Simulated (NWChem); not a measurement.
|  | SMILES | formula | geometry optimised at |
|---|---|---|---|
| A | [F][Al]([Br])[Br] | AlBr2F | PBE0/def2-SVP |
| B | F[Te][SiH3] | SiH3TeF | PBE0/def2-SVP |
| C | N[Se][SeH] | NH3Se2 | PBE0/def2-SVP |
| D | N[Te][SeH] | NH3TeSe | PBE0/def2-SVP |

Problem. Rank by vertical ionisation energy (ΔSCF), lowest first, as NWChem gives it at PBE/def2-SVP; def2 core potentials past Kr. Flexible species stand in one conformer each, which need not be the lowest.

Solution. D (8.27 eV), B (8.50 eV), C (8.72 eV), A (10.53 eV)
